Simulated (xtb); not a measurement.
xtb input (GFN1-xTB):

```bash
xtb mol.xyz --gfn 1 --opt tight --chrg 0 --uhf 0
```
mol.xyz:
```
3

Ti    -0.06250553    -0.34995921    -0.15182726
O      1.12299645     0.66889612    -0.65082988
O     -0.95110625     0.29349171     1.06835486
```

Output:

```
           -------------------------------------------------
          |                Calculation Setup                |
           -------------------------------------------------

           -------------------------------------------------
          |                 G F N 1 - x T B                 |
           -------------------------------------------------

        Reference                      10.1021/acs.jctc.7b00118
      * Hamiltonian:
        H0-scaling (s, p, d)           1.850000    2.250000    2.000000
        zeta-weighting                 0.000000
      * Dispersion:
        s8                             2.400000
        a1                             0.630000
        a2                             5.000000
        s9                             0.000000
      * Repulsion:
        kExp                           1.500000
        rExp                           1.000000
      * Coulomb:
        alpha                          2.000000
        third order                    atomic
        anisotropic                    false
      * Halogen bond correction:
        rad-scale                      1.300000
        damping                        0.440000

          ...................................................
          :                      SETUP                      :
          :.................................................:
          :  # basis functions                  18          :
          :  # atomic orbitals                  17          :
          :  # shells                            7          :
          :  # electrons                        16          :
          :  # halogen bonds                     0          :
          :  max. iterations                   250          :
          :  Hamiltonian                  GFN1-xTB          :
          :  restarted?                      false          :
          :  GBSA solvation                  false          :
          :  PC potential                    false          :
          :  electronic temp.          300.0000000     K    :
          :  accuracy                    1.0000000          :
          :  -> integral cutoff          0.2500000E+02      :
          :  -> integral neglect         0.1000000E-07      :
          :  -> SCF convergence          0.1000000E-05 Eh   :
          :  -> wf. convergence          0.2000000E-04 e    :
          :  Broyden damping             0.4000000          :
          :  net charge                          0          :
          :  unpaired electrons                  0          :
          ...................................................

 iter      E             dE          RMSdq      gap      omega  full diag
   1     -8.5217912 -0.852179E+01  0.481E+01    0.04       0.0  T
   2     -5.8353892  0.268640E+01  0.337E+01   12.69       1.0  T
   3     -6.6820348 -0.846646E+00  0.253E+01   13.40       1.0  T
   4    -21.0883289 -0.144063E+02  0.719E+01    0.00       1.0  T
   5    -20.3170303  0.771299E+00  0.703E+01    0.00       1.0  T
   6     -8.4064752  0.119106E+02  0.181E+01    9.26       1.0  T
   7     -6.6320494  0.177443E+01  0.242E+01   13.49       1.0  T
[...]

 SCC (total)                   0 d,  0 h,  0 min,  0.002 sec
 SCC setup                      ...        0 min,  0.000 sec (  2.994%)
 Dispersion                     ...        0 min,  0.000 sec (  0.974%)
 classical contributions        ...        0 min,  0.000 sec (  0.275%)
 integral evaluation            ...        0 min,  0.001 sec ( 35.343%)
 iterations                     ...        0 min,  0.000 sec ( 17.525%)
 molecular gradient             ...        0 min,  0.001 sec ( 38.670%)
 printout                       ...        0 min,  0.000 sec (  3.737%)

         :::::::::::::::::::::::::::::::::::::::::::::::::::::
         ::                     SUMMARY                     ::
         :::::::::::::::::::::::::::::::::::::::::::::::::::::
         :: total energy             -10.615595430709 Eh    ::
         :: gradient norm              0.000001331169 Eh/a0 ::
         :: HOMO-LUMO gap              2.167257599676 eV    ::
         ::.................................................::
         :: SCC energy               -10.676072838733 Eh    ::
         :: -> electrostatic           0.141565549432 Eh    ::
         :: repulsion energy           0.060942146794 Eh    ::
         :: dispersion energy         -0.000464738770 Eh    ::
         :: halogen bond corr.         0.000000000000 Eh    ::
         :: add. restraining           0.000000000000 Eh    ::
         :: total charge               0.000000000000 e     ::
         :::::::::::::::::::::::::::::::::::::::::::::::::::::

           -------------------------------------------------
          |                Property Printout                |
           -------------------------------------------------

    * Orbital Energies and Occupations

         #    Occupation            Energy/Eh            Energy/eV
      -------------------------------------------------------------
         1        2.0000           -0.8496155             -23.1192
         2        2.0000           -0.7609016             -20.7052
         3        2.0000           -0.5691061             -15.4862
         4        2.0000           -0.5467218             -14.8771
         5        2.0000           -0.5390468             -14.6682
         6        2.0000           -0.5287571             -14.3882
         7        2.0000           -0.5278938             -14.3647
         8        2.0000           -0.5116619             -13.9230 (HOMO)
         9                         -0.4320166             -11.7558 (LUMO)
        10                         -0.3979969             -10.8300
        11                         -0.3936082             -10.7106
        12                         -0.3512202              -9.5572
        13                         -0.3201236              -8.7110
        14                         -0.2271675              -6.1815
        15                         -0.2270946              -6.1796
        16                          0.1663166               4.5257
        17                          0.2576710               7.0116
      -------------------------------------------------------------
                  HL-Gap            0.0796453 Eh            2.1673 eV
             Fermi-level           -0.4718392 Eh          -12.8394 eV

  Mulliken/CM5 charges         n(s)   n(p)   n(d)
     1Ti    1.00499  1.56733   0.942  1.017  1.036
     2O    -0.50249 -0.78367   1.557  4.946  0.000
     3O    -0.50249 -0.78367   1.557  4.946  0.000

Wiberg/Mayer (AO) data.
largest (>0.10) Wiberg bond orders for each atom

 ---------------------------------------------------------------------------
     #   Z sym  total        # sym  WBO       # sym  WBO       # sym  WBO
 ---------------------------------------------------------------------------
     1  22 Ti   4.314 --     2 O    2.157     3 O    2.157
     2   8 O    2.330 --     1 Ti   2.157     3 O    0.173
     3   8 O    2.330 --     1 Ti   2.157     2 O    0.173
 ---------------------------------------------------------------------------

Topologies differ in total number of bonds
Writing topology from bond orders to xtbtopo.mol

 dipole moment from electron density (au)
     X       Y       Z
  -0.4497  -2.5179  -1.0924  total (Debye):    7.069

           -------------------------------------------------
          |                Geometry Summary                 |
           -------------------------------------------------

      molecular mass/u    :       79.8655548
   center of mass at/Å    :        0.0038252       0.0214168       0.0092915
Note: The following floating-point exceptions are signalling: IEEE_UNDERFLOW_FLAG IEEE_DENORMAL
normal termination of xtb
  moments of inertia/u·Å² :        0.1104135E+02   0.6482580E+02   0.7586714E+02
rotational constants/cm⁻¹ :        0.1526773E+01   0.2600451E+00   0.2221994E+00

 * 2 selected distances

     #   Z          #   Z                                           value/Å
     1  22 Ti       2   8 O                                       1.6129491 (max)
     1  22 Ti       3   8 O                                       1.6129491 (min)

 * 1 distinct bonds (by element types)

   Z      Z             #   av. dist./Å        max./Å        min./Å
   8 O   22 Ti          2     1.6129491     1.6129491     1.6129491

optimized geometry written to: xtbopt.xyz

           -------------------------------------------------
          | TOTAL ENERGY              -10.615595430709 Eh   |
          | GRADIENT NORM               0.000001331169 Eh/α |
          | HOMO-LUMO GAP               2.167257599676 eV   |
           -------------------------------------------------

------------------------------------------------------------------------
------------------------------------------------------------------------
 total:
 SCF:
 ANC optimizer:
```
